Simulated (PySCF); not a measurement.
19F chemical shifts

One computed conformer, non-relativistic Hamiltonian, no solvent model, one averaged value for each set of equivalent atoms. Shielding tensors at PBE0/pcSseg-1 (GIAO); geometry from GFN2-xTB; PySCF 2.14.0 with density-fitted response routines.

Shieldings were converted by a linear fit to measured shifts: 19F: δ = 146.13 − 0.903σ +14.6 on sp3 carbon (rms 6.0 ppm, 223 shifts, 7.0 ppm with the 5 outliers that the fit left out vs CFCl3, solution or neat liquid). A few per cent of atoms miss by over 2 rms, more outside the fitted compound classes.

Q: Give the 19F shifts of `C=C(F)c1cncs1`, `OCC(F)F`, `FC(F)c1ccccc1`.

A: 
| compound | environment | δ (ppm) |
| --- | --- | --- |
| C=C(F)c1cncs1 | vinylic fluorine | -107.3 |
| OCC(F)F | fluorine of a CF2 group (×2) | -127.9 |
| FC(F)c1ccccc1 | fluorine of a CF2 group (×2) | -98.4 |

Q: Match the shifts 19.0, -67.1, -115.3, -127.9, -143.2, -197.3 ppm to `C=Cc1ccc(C(=O)F)s1`, `C=Cc1sccc(=O)c1F`, `N#CC1=CSC[C@@H]1F`, `N#CC#CF`, `OCC(F)F`, `O=[S@@]1CC[C@@H](CC(F)(F)F)C1`.

A: 19.0: C=Cc1ccc(C(=O)F)s1 (fluorine bonded to C); -67.1: O=[S@@]1CC[C@@H](CC(F)(F)F)C1 (fluorine of a CF3 group); -115.3: C=Cc1sccc(=O)c1F (fluorine on an unsaturated ring); -127.9: OCC(F)F (fluorine of a CF2 group); -143.2: N#CC1=CSC[C@@H]1F (fluorine on an sp3 carbon); -197.3: N#CC#CF (fluorine bonded to C).

Timing: 9 timed runs behind this (PBE0/pcSseg-1 NMR shielding; inputs of 5 to 20 atoms) needed 3.1 s to 1.8 min of wall time each (median 31 s), on one thread of Arm Neoverse N1 or Intel Xeon at 2.7 GHz (where recorded). Some hosts were shared with other jobs, which can slow a run.
